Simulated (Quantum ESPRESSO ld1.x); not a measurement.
Results of a calculation; reference values are marked as such.
All-electron atom: the uranium ion U4+ in [Xe] 4f14 5d10 5f2 6s1 6p6 6d1 (not the ground configuration). Code: ld1.x of Quantum ESPRESSO 7.5. Model: Dirac Kohn-Sham, PBEsol, spin-unpolarised, spherical densities, point nucleus; open shells fill j = l - 1/2 first.

Normalised radial functions P(r) = r R(r) (large component), r in bohr:

| r | 6p3/2 | 7s1/2 |
|---|---|---|
| 0.001026 | 0.0014 | 0.0339 |
| 0.001402 | 0.0024 | 0.0408 |
| 0.001931 | 0.0043 | 0.0485 |
| 0.002638 | 0.0074 | 0.0559 |
| 0.003633 | 0.0130 | 0.0623 |
| 0.004963 | 0.0219 | 0.0652 |
| 0.006834 | 0.0365 | 0.0618 |
| 0.009337 | 0.0582 | 0.0486 |
| 0.01286 | 0.0893 | 0.0215 |
| 0.01757 | 0.1261 | -0.0183 |
| 0.02419 | 0.1610 | -0.0648 |
| 0.03305 | 0.1706 | -0.0957 |
| 0.04515 | 0.1253 | -0.0829 |
| 0.06218 | 0.0008 | -0.0058 |
| 0.08494 | -0.1602 | 0.0988 |
| 0.117 | -0.2351 | 0.1320 |
| 0.1598 | -0.0834 | 0.0099 |
| 0.2201 | 0.2256 | -0.1676 |
| 0.3007 | 0.3144 | -0.1339 |
| 0.414 | -0.0490 | 0.1436 |
| 0.5656 | -0.4629 | 0.2627 |
| 0.779 | -0.3069 | -0.0488 |
| 1.064 | 0.3686 | -0.3934 |
| 1.466 | 0.8776 | -0.2212 |
| 2.002 | 0.7843 | 0.3579 |
| 2.735 | 0.3801 | 0.7080 |
| 3.767 | 0.0927 | 0.5272 |
| 5.146 | 0.0104 | 0.1863 |
| 7.087 | 0.0004 | 0.0259 |
| 9.681 | 0.0000 | 0.0012 |

6p3/2: eigenvalue -57.751 eV, 4 radial nodes at r = 0.0623, 0.175, 0.401, 0.909 bohr, <r> = 1.76 bohr, 90 % of the charge inside 2.50 bohr. 7s1/2 (empty): eigenvalue -31.174 eV, 6 radial nodes at r = 0.0154, 0.0633, 0.162, 0.356, 0.752, 1.67 bohr, <r> = 3.00 bohr, 90 % of the charge inside 4.19 bohr.

Run time: the calculation behind this took 2.1 s of wall time on one thread (processor not recorded).
